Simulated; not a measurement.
Species: Si29H35-Cl (charge 0, multiplicity 1).

Task: Give a relaxed geometry from PBE-D3(BJ)/def2-SVP run with an electronic-structure code.

Result: the end point of this relaxation.
Bonds (Å): Cl1–Si2 2.116, Si2–Si3 2.355, Si2–Si7 2.355, Si2–Si22 2.352, Si3–Si4 2.364, Si3–H31 1.510, Si3–H32 1.502, Si4–Si5 2.360, Si4–Si15 2.359, Si4–H33 1.512, Si5–Si6 2.360, Si5–H34 1.510, Si5–H35 1.504, Si6–Si7 2.364, Si6–Si8 2.359, Si6–H36 1.512, Si7–H37 1.510, Si7–H38 1.501, Si8–Si9 2.359, Si8–Si27 2.359, Si8–Si30 2.353, Si9–Si10 2.361, Si9–Si14 2.361, Si9–H39 1.512, Si10–Si11 2.361, Si10–H40 1.504, Si10–H41 1.510, Si11–Si12 2.361, Si11–Si29 2.359, Si11–H42 1.512, Si12–Si13 2.361, Si12–H43 1.504, Si12–H44 1.510, Si13–Si14 2.361, Si13–Si15 2.359, Si13–H45 1.512, Si14–H46 1.504, Si14–H47 1.510, Si15–Si16 2.359, Si15–Si30 2.353, Si16–Si17 2.360, Si16–Si21 2.361, Si16–H48 1.512, Si17–Si18 2.360, Si17–H49 1.510, Si17–H50 1.504, Si18–Si19 2.361, Si18–Si29 2.360, Si18–H51 1.512, Si19–Si20 2.361, Si19–H52 1.510, Si19–H53 1.504, Si20–Si21 2.360, Si20–Si22 2.357, Si20–H54 1.510, Si21–H55 1.504, Si21–H56 1.510, Si22–Si23 2.357, Si22–Si30 2.351, Si23–Si24 2.361 (the first ones only). Angles (°): Cl1–Si2–Si3 109.5, Cl1–Si2–Si7 109.5, Cl1–Si2–Si22 106.7, Si3–Si2–Si7 103.6, Si3–Si2–Si22 113.7, Si7–Si2–Si22 113.8, Si2–Si3–Si4 107.9, Si2–Si3–H31 107.2, Si2–Si3–H32 112.0, Si4–Si3–H31 108.0, Si4–Si3–H32 113.2, H31–Si3–H32 108.3, Si3–Si4–Si5 103.2, Si3–Si4–Si15 112.5, Si3–Si4–H33 109.4, Si5–Si4–Si15 112.8, Si5–Si4–H33 109.8, Si15–Si4–H33 109.0, Si4–Si5–Si6 109.0, Si4–Si5–H34 107.3, Si4–Si5–H35 112.5, Si6–Si5–H34 107.3, Si6–Si5–H35 112.5, H34–Si5–H35 108.0, Si5–Si6–Si7 103.2, Si5–Si6–Si8 112.8, Si5–Si6–H36 109.8, Si7–Si6–Si8 112.5, Si7–Si6–H36 109.4, Si8–Si6–H36 108.9, Si2–Si7–Si6 107.9, Si2–Si7–H37 107.2, Si2–Si7–H38 112.0, Si6–Si7–H37 108.0, Si6–Si7–H38 113.2, H37–Si7–H38 108.2, Si6–Si8–Si9 109.4, Si6–Si8–Si27 109.3, Si6–Si8–Si30 109.7, Si9–Si8–Si27 109.8, Si9–Si8–Si30 109.0, Si27–Si8–Si30 109.5, Si8–Si9–Si10 112.7, Si8–Si9–Si14 112.5, Si8–Si9–H39 108.9, Si10–Si9–Si14 103.1, Si10–Si9–H39 109.8, Si14–Si9–H39 109.8, Si9–Si10–Si11 109.2, Si9–Si10–H40 112.5, Si9–Si10–H41 107.2, Si11–Si10–H40 112.5, Si11–Si10–H41 107.3, H40–Si10–H41 107.8, Si10–Si11–Si12 103.2, Si10–Si11–Si29 112.5, Si10–Si11–H42 109.8, Si12–Si11–Si29 112.5, Si12–Si11–H42 109.8, Si29–Si11–H42 109.0 (the first ones only).
